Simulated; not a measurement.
Isolated molecules relaxed with PBE0-D4/def2-TZVP; ΔE leaves out vibrations. CBS: MP2 limit from def2 TZ/QZ plus the TZ coupled-cluster correction, frozen cores. Functionals use def2-TZVPP. B3LYP here is the variant with VWN-RPA as its local correlation; programs differ in this. def2 core potentials past Kr. For In, Sn outer-core shells are correlated without core-valence functions, which leaves a few kJ/mol of doubt a bond. One conformer a species, not always the lowest.

`C[CH2][In]([NH2])[SH]` + `[OH][SnH2][Cl]` → `C[CH2][In]([NH2])[Cl]` + `[OH][SnH2][SH]`  (redistribution)

```csv
level,ΔE (kJ/mol),difference from CCSD(T)/CBS
PBE-D4,-8.0,-0.6
r2SCAN-D4,-8.3,-0.9
PBE0-D4,-7.8,-0.4
B3LYP-D4,-8.0,-0.6
ωB97X-V,-7.4,0.0
ωB97M-V,-7.3,0.1
B2PLYP,-7.8,-0.4
PBE,-8.1,-0.7
r2SCAN,-8.4,-1.0
PBE0,-7.9,-0.5
B3LYP,-8.0,-0.6
HF/def2-TZVPP,-7.7,-0.3
MP2/def2-TZVPP,-7.3,0.1
SCS-MP2/def2-TZVPP,-7.2,0.2
CCSD/def2-TZVPP,-7.1,0.3
CCSD(T)/def2-TZVPP,-7.0,0.4
HF/def2-QZVPP,-7.2,0.2
MP2/def2-QZVPP,-7.3,0.1
SCS-MP2/def2-QZVPP,-7.2,0.2
HF/CBS(def2),-7.1,0.3
MP2/CBS(def2),-7.6,-0.2
CCSD/CBS(def2),-7.4,0.0
CCSD(T)/CBS,-7.4,0
```

Largest T1 diagnostic among the species: 0.013.

CCSD(T)/CBS has its own doubt, a few kJ/mol and more with outer-core shells, so smaller differences from it don't rank the levels.

Wall-clock times of runs on species here (6 to 13 atoms): PBE0-D4/def2-TZVPP single point (4 runs), 1.9 to 23 s each on 2 threads, plus one NVIDIA H100 GPU for 2 of the runs; PBE0-D4/def2-TZVP vibrational analysis (2 runs), 62 to 67 s each on 2 threads. They ran on AMD EPYC 7R13 or AMD EPYC 9B14 (where recorded). Some hosts and some GPUs were shared, and the program was a development build.
